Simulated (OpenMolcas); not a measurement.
Pd2+ (d8) in a complex was computed by SS-CASPT2, IPEA 0.25 Eh, imaginary shift 0.1 Eh with the d shell active (OpenMolcas, ANO-RCC-VTZP on the metal). Its lowest spin-free states, and all those of the highest spin:

| 2S+1 | Degeneracy | E (cm-1) |
| --- | --- | --- |
| 1 | 1 | 0 |
| 3 | 1 | 36160 |
| 3 | 2 | 39180 |
| 1 | 1 | 41190 |
| 3 | 1 | 42360 |
| 1 | 2 | 44260 |
| 1 | 1 | 44670 |
| 3 | 1 | 84820 |
| 3 | 2 | 85440 |
| 3 | 1 | 89740 |
| 1 | 1 | 90140 |
| 3 | 2 | 92300 |

**Question.** Is the site octahedral, tetrahedral or cube-like, axial, or of lower symmetry?

**Answer.** The states with 2S+1 = 3 have orbital degeneracies 1, 2, 1, 1, 2, 1, 2. There are pairs but no triples, so the site is axial: not cubic, but with a proper or improper axis of order three or more. The run had Pd2+ with 4 ligands (cyanide (C-bound)) in square-planar coordination (D4h) at 2.02 Å. A charge of +0.5 e stands 2.8 Å behind each ligand. Ligand basis ANO-RCC-VDZP.

Over all roots computed the reference weight is 0.61 to 0.63; a low but even weight reflects the number of correlated electrons. The least metal-like active orbital is 72 % on the metal (Löwdin) and no ligand orbital is active, so the numbers are rough. Ligand-to-metal charge-transfer states are missing. With cyanide B can be far above the real value. With no ligand orbital active B as a rule stays too high, so bands that hang on it stand too high and its fall with covalency is understated. No π* orbital is active, which lowers the field, and the bond length is a model value, so 10Dq can be off either way by tens of per cent, and charge-transfer states below the high d-d states are missing. No measured value stands beside these numbers; the geometry is a model, was not optimised and need not be the one that this ion takes.

The OpenMolcas run behind this (9 atoms in its input) took 2.1 min on one thread of Arm Neoverse V2. The command was `OMP_NUM_THREADS=1 MOLCAS_MEM=2457 MOLCAS_PROJECT=a pymolcas a.inp > a.log`. The host was shared, so the time is rough.
